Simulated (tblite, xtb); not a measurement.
C4H13N2Si (SMILES CC(C)(C)N[SiH2][NH]), doublet, at a GFN2-xTB geometry. Base run: GFN1-xTB in xtb.

The xtb input:
```
$ xtb mol.xyz --gfn 1 --uhf 1 --json

# file mol.xyz
20

C     -1.43929946    -0.60210120    -1.25874826
C     -1.11452609     0.20299093    -0.00210525
C     -1.97587689     1.47610705     0.02691534
C     -1.42085974    -0.63418313     1.25117763
N      0.26488671     0.60490912    -0.02862849
Si     1.65063037    -0.40958775    -0.38545330
N      2.72299624    -0.15477223     0.86701315
H     -1.14453952    -0.04278405    -2.14260525
H     -0.90836043    -1.54938180    -1.25735933
H     -2.50650997    -0.80396194    -1.30865345
H     -3.03191333     1.21875563     0.02313012
H     -1.76524936     2.05933086     0.92126911
H     -1.76120123     2.08994003    -0.84471760
H     -0.80785869    -1.53149875     1.25260894
H     -2.47017268    -0.91815535     1.27051360
H     -1.19386753    -0.06451951     2.14963564
H      0.45383763     1.28877014     0.69041255
H      1.23426674    -1.81697012    -0.24123353
H      1.90490639    -0.13726150    -1.80647459
H      3.67602941     0.13412487     0.71769085
```

Programs used: tblite, xtb; a row that names a program was run with it.

Variants of this job, named by their change:

```csv
change,ΔE vs base (kcal/mol),dipole (D),G_solv (kcal/mol),SCF cycles
base,0.000,2.19,-,12
gbsa = toluene,-6.51,2.73,-6.77,14
"program = tblite; method = gfn1; option = (--alpb, water)",-4.19,-,-,-
alpb = dmso,-7.89,2.59,-8.25,14
"program = tblite; method = gfn1; option = (--guess, eeq)",0.000,-,-,-
program = tblite; method = gfn1; option = --grad,0.000,-,-,-
gbsa = thf,-8.45,2.73,-8.88,14
etemp = 1000,-0.163,2.17,-,12
etemp = 3000,-4.34,2.17,-,12
etemp = 5000,-11.32,2.26,-,11
```

ALPB and GBSA are two models with their own fitted parameters for each solvent, which aren't always the measured dielectric constant.
